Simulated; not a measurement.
Program: an electronic-structure code.

The input (input.yaml):

```yaml
crystal:
  periodic: [false, false, false]
  atoms:
    - { symbol: C, position_ang: [0.709084, -1.799279, 0.448048] }
    - { symbol: C, position_ang: [1.456982, -0.731783, -0.381775] }
    - { symbol: Si, position_ang: [0.356235, 0.640979, -1.104007] }
    - { symbol: "N", position_ang: [-0.532844, 1.526942, 0.115574] }
    - { symbol: C, position_ang: [-1.746523, 1.070826, 0.789563] }
    - { symbol: H, position_ang: [-0.09305, -2.290079, -0.142727] }
    - { symbol: H, position_ang: [1.39011, -2.600098, 0.804709] }
    - { symbol: H, position_ang: [0.233472, -1.351641, 1.344662] }
    - { symbol: H, position_ang: [1.986176, -1.209676, -1.237309] }
    - { symbol: H, position_ang: [2.245486, -0.249028, 0.235939] }
    - { symbol: H, position_ang: [1.212721, 1.659542, -1.803101] }
    - { symbol: H, position_ang: [-0.570484, -0.01225, -2.105259] }
    - { symbol: H, position_ang: [-0.415025, 2.542499, 0.127315] }
    - { symbol: H, position_ang: [-1.810774, -0.034951, 0.750281] }
    - { symbol: H, position_ang: [-1.756234, 1.351654, 1.866982] }
    - { symbol: H, position_ang: [-2.688334, 1.463742, 0.335306] }
magnetization:
  spin_polarized: true
  initial_magnetization: 1
basis:
  gaussian: { orbitals: def2-SVP }
hamiltonian:
  xc: blyp
  dispersion: d4
neb:
  order_check: false
  images: 7
  f_tol: 0.05
  max_iterations: 8
  initial_path: idpp
  spring: 20.0
  final_atoms:
    - { symbol: C, position_ang: [0.66276819, -1.83434844, 0.3597141] }
    - { symbol: C, position_ang: [1.43505544, -0.7533041, -0.4289577] }
    - { symbol: Si, position_ang: [0.36969202, 0.68480895, -1.07260479] }
    - { symbol: "N", position_ang: [-0.48841643, 1.52993414, 0.19735665] }
    - { symbol: C, position_ang: [-1.71593906, 1.07585242, 0.84755444] }
    - { symbol: H, position_ang: [-0.159304, -2.27375725, -0.24395133] }
    - { symbol: H, position_ang: [1.3226443, -2.6704143, 0.67250033] }
    - { symbol: H, position_ang: [0.20946535, -1.41363457, 1.28065069] }
    - { symbol: H, position_ang: [1.94042871, -1.20659653, -1.31189919] }
    - { symbol: H, position_ang: [2.24438212, -0.32401988, 0.20127735] }
    - { symbol: H, position_ang: [1.25156071, 1.71413026, -1.72275726] }
    - { symbol: H, position_ang: [-0.5800432, 0.11326334, -2.10179278] }
    - { symbol: H, position_ang: [-0.33915301, 2.53909117, 0.26380519] }
    - { symbol: H, position_ang: [-1.71564551, 1.29498305, 1.93898437] }
    - { symbol: H, position_ang: [-2.6444854, 1.52434624, 0.4188023] }
    - { symbol: H, position_ang: [-1.81601221, -0.02293551, 0.74551862] }
```

Launched with:

```bash
$ dft run input.yaml --threads 2 --pin off --max-ram 3072MiB --backend cpu --events-out ev --progress --plain --runs-dir out
```

Problem. What does the program answer?

Solution. The input was rejected before any iteration.

```
Error: a molecule whose nuclei and cores have a total charge of 50 cannot have a net charge of 0 together with 1 unpaired electrons
```

Timing: the BLYP-D4/def2-SVP path search behind this (16 atoms in its input) lasted 0.03 s of wall time on 2 threads of Intel Xeon 6975P-C (Granite Rapids), with a peak memory of 0.054 GiB. The host was shared with other jobs. The program was a development build.
